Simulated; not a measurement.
Reactions of `C[SiH2][CH2][GeH3]`.

Program: an electronic-structure code. Geometries: PBE0-D4/def2-TZVP. ΔE: electronic, gas phase. CBS: MP2 limit from def2 TZ/QZ plus the TZ coupled-cluster correction, frozen cores. This one scheme is used for every species. Functionals use def2-TZVPP. B3LYP here is the variant with VWN-RPA as its local correlation; programs differ in this. For Ge outer-core shells are correlated without core-valence functions, which leaves a few kJ/mol of doubt a bond. Scalar relativity is left out up to krypton. Each species was taken in one conformer, which may not be the lowest.

| reaction | MP2/CBS(def2) (kJ/mol) | r2SCAN-D4 (kJ/mol) | B3LYP-D4 (kJ/mol) |
| --- | --- | --- | --- |
| `C[SiH2][CH2][GeH3]` + `O[SiH2]F` → `C[SiH2]O[SiH2]F` + `[CH3][GeH3]` | -107 | -109 | -114 |
| `C[SiH2][CH2][GeH3]` + `F[CH2][AlH2]` → `F[CH2][AlH][GeH3]` + `C[SiH2]C` | -33 | -49 | -45 |
| `C[SiH2][CH2][GeH3]` + `CSS` → `CS[S][GeH3]` + `C[SiH2]C` | -57 | -61 | -61 |
| `C[SiH2][CH2][GeH3]` + acetic acid → `C[SiH2]OC(C)=O` + `[CH3][GeH3]` | -83 | -84 | -86 |
| `C[SiH2][CH2][GeH3]` + `C[SiH2]N` → `C[SiH2][NH][GeH3]` + `C[SiH2]C` | -16 | -19 | -21 |
| `C[SiH2][CH2][GeH3]` + `C=S` → `C[SiH2]CC=S` + GeH₄ | 4 | -10 | -6 |
| `C[SiH2][CH2][GeH3]` + `[SiH3]S` → `[SiH3]S[CH2][GeH3]` + `C[SiH3]` | 61 | 62 | 58 |
| `C[SiH2][CH2][GeH3]` + `OC1BN1` → `OC1N[B]1[GeH3]` + `C[SiH2]C` | -14 | -23 | -19 |

Problem. Give the CCSD(T)/CBS values in the same order. (Estimate.)

Solution. Computed: -107, -40, -54, -83, -17, 7, 62, -17 kJ/mol.

Largest T1 diagnostic: 0.016, for `C=S`.

Wall times of runs on species here (4 to 14 atoms): PBE0-D4/def2-TZVPP single point (21 runs), 0.6 to 6 s each on 2 to 4 threads, plus one NVIDIA H100 GPU for 2 of the runs; PBE0-D4/def2-TZVP vibrational analysis (17 runs), 12 s to 4.7 min each on 2 to 4 threads. They ran on various AMD EPYC and Arm Neoverse processors (where recorded). Some hosts and some GPUs were shared, so the times are rough. The program was a development build.
